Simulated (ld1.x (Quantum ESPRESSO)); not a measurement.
PBE RRKJ dataset for caesium, scalar-relativistic all-electron reference.

Cs, norm-conserving RRKJ (Kleinman–Bylander form), made with ld1.x (Quantum ESPRESSO) 7.5 (PBE, scalar-relativistic). Core [Xe], reference 5d0 6s1 6p0. Waves: 6p (bound, empty): rc 4.20 bohr; 5d (bound, empty): rc 4.20 bohr; 6s (bound): rc 3.75 bohr. Local part: the s channel. Core correction: a·sin(br)/r model core inside 3.45 bohr. rho0 = 0.001.

All-electron outer shells of the reference configuration (PBE, scalar-relativistic, ld1.x):

| shell | level (eV) | outermost node (bohr) | outermost maximum (bohr) |
| --- | --- | --- | --- |
| 5s | -26.73 | 0.82 | 1.54 |
| 5p | -13.52 | 0.89 | 1.79 |
| 6s | -2.09 | 2.11 | 4.80 |
| 6p | -0.74 | 2.61 | 6.72 |
| 5d | -0.38 | 1.06 | 3.51 |

(1) Is a potential produced?

## Answers

(1) No. ld1.x (Quantum ESPRESSO) 7.5 stopped with "compute_chi: n is too large": the Bessel-function wave could not be built (negative determinant in compute_phi), and the routine for χ then failed on it.

Time and hardware: the calculation behind this lasted 0.14 s of wall time on one thread (processor not recorded).
